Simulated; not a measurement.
Reactions of CH8GeSn (`[CH3][SnH2][GeH3]`).

Computed with an electronic-structure code on PBE0-D4/def2-TZVP structures; ΔE is electronic, products minus reactants. CCSD(T)/CBS adds triple-zeta CCSD(T) − MP2 to the extrapolated MP2 energy (def2 sets, frozen cores). This one scheme is used for every species, atoms too. For atomizations the MP2-based limit and the directly extrapolated one differ by several kJ/mol either way, and by 10 to 25 for some Ge, Se and Sn compounds, so smaller differences from it don't rank the levels. DFT in def2-TZVPP. Open shells (•) are unrestricted, without spin–orbit coupling. Spin–orbit coupling would lower the free atoms: a little for C; clearly for Ge; strongly for Sn. def2 core potentials past Kr. For Ge, Se, Sn outer-core shells are correlated without core-valence functions, so the limit isn't a true one: a few kJ/mol of doubt a bond, and 10 to 20 or more in all where bonds break to atoms. Scalar relativity is left out up to krypton. One conformer a species, not always the lowest.

```
                                                                         reaction  CCSD(T)/CBS(def2) (kJ/mol)
                                      `[CH3][SnH2][GeH3]` → C• + Ge• + 8 H• + Sn•                        3189
            `[CH3][SnH2][GeH3]` + `CS(C)(=O)=O` → `[GeH3][SnH3]` + `CCS(C)(=O)=O`                          26
                          `[CH3][SnH2][GeH3]` + `NCSS` → `CNCSS` + `[GeH3][SnH3]`                          56
                `[CH3][SnH2][GeH3]` + `C1=CN1` → `[GeH3][N]1C=C1` + `[CH3][SnH3]`                           ?
                          `[CH3][SnH2][GeH3]` + `C=N` → `C=[N][SnH2][CH3]` + GeH₄                           ?
 `[CH3][SnH2][GeH3]` + `OB[CH2][AlH2]` → `[CH3][SnH2][CH2][AlH2]` + `O[BH][GeH3]`                          85
                              `[CH3][SnH2][GeH3]` + H–F → `[CH3][SnH2][F]` + GeH₄                         -12
                             `[CH3][SnH2][GeH3]` + HCl → `[CH3][SnH2][Cl]` + GeH₄                         -52
`[CH3][SnH2][GeH3]` + `CB(C)C[SiH3]` → `C[B](C)[GeH3]` + `[CH3][SnH2][CH2][SiH3]`                          80
                           `[CH3][SnH2][GeH3]` + H₂Se → `[CH3][SnH2][SeH]` + GeH₄                           ?
```

Fill in the missing values. (Best estimate.)

The calculation gave: `[CH3][SnH2][GeH3]` + `C1=CN1` → `[GeH3][N]1C=C1` + `[CH3][SnH3]`: +65.8 kJ/mol; `[CH3][SnH2][GeH3]` + `C=N` → `C=[N][SnH2][CH3]` + GeH₄: +51.5 kJ/mol; `[CH3][SnH2][GeH3]` + H₂Se → `[CH3][SnH2][SeH]` + GeH₄: -37.7 kJ/mol.

Largest T1 diagnostic: 0.015, for `CS(C)(=O)=O`.

Wall-clock times of runs on species here (2 to 16 atoms): PBE0-D4/def2-TZVPP single point (24 runs), 0.15 to 5.5 s each on 2 to 4 threads, plus one NVIDIA H100 GPU for 2 of the runs; PBE0-D4/def2-TZVP relaxation (24 runs), 0.65 s to 2.2 min each on 2 to 4 threads, plus one NVIDIA H100 GPU for 2 of the runs; CCSD(T)/def2-TZVPP single point (24 runs), 0.25 s to 19 min each on 2 to 4 threads, plus one NVIDIA H100 GPU for 2 of the runs; PBE0-D4/def2-TZVP vibrational analysis (19 runs), 1.2 s to 4.9 min each on 2 to 4 threads. They ran on various AMD EPYC, Arm Neoverse and Intel Xeon processors (where recorded). Some hosts and some GPUs were shared, and the program was a development build.
